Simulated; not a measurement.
Values are calculated unless marked as measured or tabulated.
Isoelectronic series with 18 electrons, all held in the configuration [Ar], which need not be the ground one along the series. Level of theory: Dirac Kohn-Sham, LDA (Slater exchange, Perdew-Wang correlation), spin-unpolarised, spherical densities, point nucleus (a radial shooting solver on a logarithmic mesh with Libxc functionals). Total energies (hartree) and mean radii <r> (bohr):

ion    E (hartree)   3p3/2   3p1/2
Ar      -527.81139   1.669   1.658
Sc3+    -760.66839   1.132   1.125
Cr6+   -1038.84543  0.8739  0.8676
Co9+   -1362.59328  0.7157  0.7095
Zn12+  -1732.30418  0.6072  0.6010
As15+  -2148.46359  0.5278  0.5214
Kr18+  -2611.63959  0.4669  0.4602
Mo24+  -3681.72624  0.3795  0.3722
Rh27+  -4290.19709  0.3470  0.3393
Cd30+  -4948.81725  0.3195  0.3115
Sb33+  -5658.61507  0.2960  0.2876
Xe36+  -6420.73489  0.2757  0.2669
La39+   -7236.4492  0.2579  0.2487
Nd42+   -8107.1729  0.2422  0.2325
Eu45+   -9034.4800  0.2282  0.2181
Dy48+  -10020.1243  0.2158  0.2052
Tm51+  -11066.0627  0.2045  0.1934
Hf54+  -12174.4847  0.1943  0.1828
Re57+  -13347.8470  0.1850  0.1730
Pt60+  -14588.9160  0.1765  0.1639
Tl63+  -15900.8206  0.1687  0.1556
Po66+  -17287.1171  0.1615  0.1478
Fr69+  -18751.8708  0.1549  0.1406

Time and hardware: 23 timed runs behind this took 0.04 to 0.05 s of wall time each (median 0.05 s), on one thread (processor not recorded).
